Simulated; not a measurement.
Reactions of C₃H₆AlN, SMILES `N=[CH][Al]1[CH2][CH2]1`.

Isolated molecules relaxed with PBE0-D4/def2-TZVP; ΔE leaves out vibrations. CCSD(T)/CBS is the MP2 limit (def2-TZVPP, def2-QZVPP) plus CCSD(T) − MP2 in def2-TZVPP, frozen cores. This one scheme is used for every species, atoms too. Functionals use def2-TZVPP. No spin–orbit coupling; open shells (•) take unrestricted orbitals. Spin–orbit coupling would lower the free atoms: a little for Al, C. Elements past krypton have def2 core potentials. For Br, I outer-core shells are correlated without core-valence functions, so the limit isn't a true one: a few kJ/mol of doubt a bond, and 10 to 20 or more in all where bonds break to atoms. Scalar relativity is left out up to krypton. One conformer a species, not always the lowest.

```
                                                               reaction  CCSD(T)/CBS(def2) (kJ/mol)
                       `N=[CH][Al]1[CH2][CH2]1` → `C=C1[CH2][AlH][NH]1`                        -218
        `N=[CH][Al]1[CH2][CH2]1` + HCl → `[Cl][Al]1[CH2][CH2]1` + `C=N`                           ?
          `N=[CH][Al]1[CH2][CH2]1` + HI → `[I][Al]1[CH2][CH2]1` + `C=N`                        -170
                      `N=[CH][Al]1[CH2][CH2]1` → Al• + 3 C• + 6 H• + N•                        4049
        `N=[CH][Al]1[CH2][CH2]1` + H₂O → `[OH][Al]1[CH2][CH2]1` + `C=N`                        -138
        `N=[CH][Al]1[CH2][CH2]1` + HBr → `[Br][Al]1[CH2][CH2]1` + `C=N`                           ?
        `N=[CH][Al]1[CH2][CH2]1` + `BO` → `BOC=N` + `[CH2]1[CH2][AlH]1`                          20
            `N=[CH][Al]1[CH2][CH2]1` + H₂ → `[CH2]1[CH2][AlH]1` + `C=N`                         -33
       `N=[CH][Al]1[CH2][CH2]1` + NH₃ → `[NH2][Al]1[CH2][CH2]1` + `C=N`                           ?
`N=[CH][Al]1[CH2][CH2]1` + `CC(O)F` → `CC(F)OC=N` + `[CH2]1[CH2][AlH]1`                          -2
```

(1) Fill in the missing values. (An estimate is asked.)

Largest T1 diagnostic: 0.018, for Al•.

Results:

(1) Computed: `N=[CH][Al]1[CH2][CH2]1` + HCl → `[Cl][Al]1[CH2][CH2]1` + `C=N`: -170.3 kJ/mol; `N=[CH][Al]1[CH2][CH2]1` + HBr → `[Br][Al]1[CH2][CH2]1` + `C=N`: -172.9 kJ/mol; `N=[CH][Al]1[CH2][CH2]1` + NH₃ → `[NH2][Al]1[CH2][CH2]1` + `C=N`: -98.9 kJ/mol.

Wall-clock times of runs on species here (2 to 12 atoms): PBE0-D4/def2-TZVPP single point (19 runs), 0.05 to 10 s each on 2 to 4 threads; CCSD(T)/def2-QZVPP single point (8 runs), 0.15 to 37 s each on 2 threads; PBE0-D4/def2-TZVP relaxation (19 runs), 0.15 to 64 s each on 2 to 4 threads; MP2/def2-QZVPP single point (11 runs), 8 to 53 s each on 2 to 4 threads; CCSD(T)/def2-TZVPP single point (19 runs), 0.1 s to 5.1 min each on 2 to 4 threads; PBE0-D4/def2-TZVP vibrational analysis (17 runs), 0.15 s to 3.9 min each on 2 to 4 threads. They ran on various AMD EPYC, Arm Neoverse and Intel Xeon processors (where recorded). Some hosts were shared with other jobs. The program was a development build.
